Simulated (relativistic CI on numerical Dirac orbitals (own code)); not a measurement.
## Energy levels of Bk71+

Computed by Dirac-Coulomb-Breit CI, KLI orbitals optimised for each configuration, a model potential for QED, unscaled Slater integrals (own radial code, finite nucleus).

Configuration list (outside the closed core [Ne]): 3s2 3p6 3d8, 3s2 3p5 3d9, 3s2 3p4 3d10, 3s 3p6 3d9, 3p6 3d10, 3s 3p5 3d10, 3s2 3p6 3d7 4s, 3s2 3p6 3d7 4p, 3s2 3p4 3d9 4s, 3s2 3p6 3d7 4d, 3s2 3p5 3d8 4s, 3s2 3p4 3d9 4p, 3s2 3p6 3d7 4f, 3s2 3p4 3d9 4d, 3s2 3p5 3d8 4p, 3s2 3p6 3d6 4s2, 3s 3p5 3d9 4s, 3s2 3p5 3d8 4d, 3s2 3p6 3d6 4s 4p, 3s 3p5 3d9 4p, 3s2 3p5 3d8 4f, 3s 3p6 3d8 4s, 3s2 3p6 3d7 5s, 3s2 3p6 3d6 4s 4d, 3s2 3p6 3d6 4p2, 3s 3p5 3d9 4d, 3s2 3p5 3d7 4s2, 3s2 3p6 3d7 5p, 3p6 3d9 4s, 3s2 3p6 3d6 4p 4d, 3s2 3p6 3d7 5d, 3s 3p6 3d8 4p, 3s2 3p5 3d7 4s 4p, 3s2 3p6 3d7 5f, 3s2 3p6 3d7 5g, 3p6 3d9 4p. Levels of other configurations are missing.

The lowest level is 3s2 3p6 3d8 3F_4, with 83 % of that term; Hund's rules for 3s2 3p6 3d8 give 3F with J = 4, in agreement.

| No. | Configuration | Term | J | E (eV) | % | Next component (%) | jj configuration (%) |
| --- | --- | --- | --- | --- | --- | --- | --- |
| 1 | 3s2 3p6 3d8 | 3F | 4 | 0.00 | 83 | 17 1G | 3d5/2^4 (100) |
| 2 | 3s2 3p6 3d8 | 1D | 2 | 13.40 | 48 | 44 3P | 3d5/2^4 (100) |
| 3 | 3s2 3p6 3d8 | 1S | 0 | 43.92 | 55 | 44 3P | 3d5/2^4 (100) |
| 4 | 3s2 3p6 3d8 | 3F | 3 | 242.58 | 100 |  | 3d3/2^3 3d5/2^5 (100) |
| 5 | 3s2 3p6 3d8 | 3P | 2 | 256.56 | 51 | 28 3F | 3d3/2^3 3d5/2^5 (100) |
| 6 | 3s2 3p6 3d8 | 1G | 4 | 262.27 | 83 | 17 3F | 3d3/2^3 3d5/2^5 (100) |
| 7 | 3s2 3p6 3d8 | 3P | 1 | 264.95 | 100 |  | 3d3/2^3 3d5/2^5 (100) |
| 8 | 3s2 3p6 3d8 | 3F | 2 | 495.33 | 64 | 30 1D | 3d3/2^2 3d5/2^6 (100) |
| 9 | 3s2 3p6 3d8 | 3P | 0 | 530.84 | 56 | 44 1S | 3d3/2^2 3d5/2^6 (100) |
| 10 | 3s2 3p5 3d9 | 3F° | 4 | 768.70 | 100 |  | 3p3/2^3 3d5/2^5 (100) |
| 11 | 3s2 3p5 3d9 | 1D° | 2 | 783.09 | 49 | 40 3P° | 3p3/2^3 3d5/2^5 (100) |
| 12 | 3s2 3p5 3d9 | 3D° | 3 | 805.91 | 75 | 22 1F° | 3p3/2^3 3d5/2^5 (99) |
| 13 | 3s2 3p5 3d9 | 1P° | 1 | 821.94 | 57 | 34 3P° | 3p3/2^3 3d5/2^5 (100) |
| 14 | 3s2 3p5 3d9 | 3D° | 2 | 1032.47 | 54 | 18 3F° | 3p3/2^3 3d3/2^3 3d5/2^6 (100) |
| 15 | 3s2 3p5 3d9 | 3P° | 0 | 1044.46 | 100 |  | 3p3/2^3 3d3/2^3 3d5/2^6 (100) |
| 16 | 3s2 3p5 3d9 | 3P° | 1 | 1045.60 | 50 | 42 3D° | 3p3/2^3 3d3/2^3 3d5/2^6 (100) |
| 17 | 3s2 3p5 3d9 | 3F° | 3 | 1045.60 | 55 | 42 1F° | 3p3/2^3 3d3/2^3 3d5/2^6 (99) |
| 18 | 3s2 3p4 3d10 | 3P | 2 | 1582.43 | 67 | 33 1D | 3p3/2^2 (100) |
| 19 | 3s2 3p4 3d10 | 1S | 0 | 1612.73 | 66 | 34 3P | 3p3/2^2 (100) |
| 20 | 3s2 3p5 3d9 | 3P° | 2 | 2034.22 | 48 | 36 3D° | 3p1/2 3p3/2^4 3d5/2^5 (100) |
| 21 | 3s2 3p5 3d9 | 3F° | 3 | 2042.85 | 41 | 36 1F° | 3p1/2 3p3/2^4 3d5/2^5 (100) |
| 22 | 3s2 3p5 3d9 | 3F° | 2 | 2254.28 | 74 | 20 1D° | 3p1/2 3p3/2^4 3d3/2^3 3d5/2^6 (100) |
| 23 | 3s2 3p5 3d9 | 3D° | 1 | 2302.56 | 49 | 35 1P° | 3p1/2 3p3/2^4 3d3/2^3 3d5/2^6 (100) |
| 24 | 3s 3p6 3d9 | 3D | 3 | 2399.06 | 100 |  | 3s 3d5/2^5 (100) |
| 25 | 3s 3p6 3d9 | 1D | 2 | 2416.42 | 54 | 45 3D | 3s 3d5/2^5 (99) |
| 26 | 3s 3p6 3d9 | 3D | 1 | 2646.51 | 100 |  | 3s 3d3/2^3 3d5/2^6 (100) |
| 27 | 3s 3p6 3d9 | 3D | 2 | 2654.20 | 54 | 43 1D | 3s 3d3/2^3 3d5/2^6 (97) |
| 28 | 3s2 3p4 3d10 | 3P | 1 | 2817.74 | 100 |  | 3p1/2 3p3/2^3 (100) |
| 29 | 3s2 3p4 3d10 | 1D | 2 | 2837.88 | 65 | 31 3P | 3p1/2 3p3/2^3 (96) |
| 30 | 3d7(4F) 4s | 5F | 5 | 3150.59 | 53 | 40 3G | 3d5/2^3 4s (100) |
| 31 | 3d7(4F) 4s | 3F | 4 | 3155.82 | 42 | 22 1G | 3d5/2^3 4s (100) |
| 32 | 3s 3p5 3d10 | 3P° | 2 | 3171.27 | 100 |  | 3s 3p3/2^3 (100) |
| 33 | 3d7(2P) 4s | 3P | 2 | 3171.44 | 51 | 18 3D | 3d5/2^3 4s (100) |
| 34 | 3d7(2P) 4s | 1P | 1 | 3173.52 | 32 | 31 3P | 3d5/2^3 4s (100) |
| 35 | 3d7(2D) 4s | 3D | 3 | 3182.58 | 53 | 21 5P | 3d5/2^3 4s (99) |
| 36 | 3d7(2D) 4s | 1D | 2 | 3185.72 | 31 | 22 3D | 3d5/2^3 4s (99) |
| 37 | 3s 3p5 3d10 | 1P° | 1 | 3223.02 | 64 | 36 3P° | 3s 3p3/2^3 (100) |
| 38 | 3d7(2G) 4p | 3F° | 4 | 3305.37 | 34 | 28 5D° | 3d5/2^3 4p1/2 (100) |
| 39 | 3d7(4F) 4p | 3G° | 5 | 3307.45 | 37 | 17 3H° | 3d5/2^3 4p1/2 (100) |
| 40 | 3d7(2P) 4p | 3P° | 1 | 3325.26 | 30 | 22 3D° | 3d5/2^3 4p1/2 (100) |
| 41 | 3d7(2P) 4p | 3D° | 2 | 3326.09 | 29 | 23 3F° | 3d5/2^3 4p1/2 (100) |
| 42 | 3d7(2D) 4p | 3P° | 2 | 3336.69 | 28 | 27 3D° | 3d5/2^3 4p1/2 (99) |
| 43 | 3d7(2D) 4p | 3F° | 3 | 3337.93 | 27 | 23 3D° | 3d5/2^3 4p1/2 (99) |
| 44 | 3d7(4F) 4s | 5F | 4 | 3395.71 | 72 | 10 1G | 3d3/2^3 3d5/2^4 4s (100) |
| 45 | 3d7(4F) 4s | 3F | 3 | 3399.13 | 46 | 33 5F | 3d3/2^3 3d5/2^4 4s (100) |

Energies count from the lowest computed level; ° marks odd parity. Percentages are summed over parent terms; the parents shown are those of the largest component, closed shells are left out there. Filled j subshells are mostly left out of the jj labels.

The mean weight of the leading LS term, summed over parents, in these 45 levels is 61 %, and that of the leading jj configuration (from the same eigenvectors) 100 %, so jj coupling describes them better and the LS labels are nominal.

At this charge energies of transitions that change n are usually good to better than 1 %, and those within a shell (Δn = 0) to a few per cent.

LS names give the leading component of a level, which can be under half, so a name can repeat, a term be missing and a line seem to break the LS rules.

Cost: the run behind this took 15 s (wall time) on one thread (processor not recorded).
